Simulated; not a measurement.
Results of a calculation; reference values are marked as such.
The zirconium ion Zr4+, 36 electrons, occupied as [Ar] 3d10 4s2 4p5.5 4d0.5 (fractional occupations, a model configuration).

Code: a radial shooting solver on a logarithmic mesh with Libxc functionals. Model: scalar-relativistic Kohn-Sham, RPBE, spin-polarised, spherical densities, point nucleus; open shells are filled with parallel spins first (spin-orbit coupling, left out, can overturn this in heavy ions).

Energy parts (eV):
part                       energy
total                  -97835.636
kinetic                100602.438
electron-nucleus      -233984.845
Hartree                 38619.560
exchange-correlation    -3072.788

Orbitals (lengths in bohr, moments of r in powers of bohr):
orbital  occ.  eigenvalue (eV)   <1/r>     <r^2>
1s up       1        -17871.46   41.26  0.001852
1s down     1        -17871.39   41.26  0.001852
2s up       1        -2515.047   9.251   0.03116
2s down     1        -2514.944   9.252   0.03116
2p up       3        -2247.292   9.013   0.02455
2p down     3        -2247.176   9.013   0.02455
3s up       1        -449.4013   3.142    0.2406
3s down     1        -449.2933   3.142    0.2406
3p up       3        -362.1714   2.983    0.2484
3p down     3        -362.0476   2.983    0.2483
3d up       5        -219.1930   2.743    0.2468
3d down     5        -219.0359   2.743    0.2465
4s up       1         -97.0613   1.139     1.590
4s down     1         -96.0365   1.141     1.587
4p up       3         -74.2020   1.017     1.950
4p down   2.5         -73.1418   1.018     1.953
4d up     0.5         -41.5510  0.7703     3.315
4d down     0         -40.5812  0.7659     3.358

The highest occupied level is 4d up at -41.551 eV. Spin moment in Bohr magnetons: 1.

Timing: the calculation behind this took 0.25 s on one thread (processor not recorded).
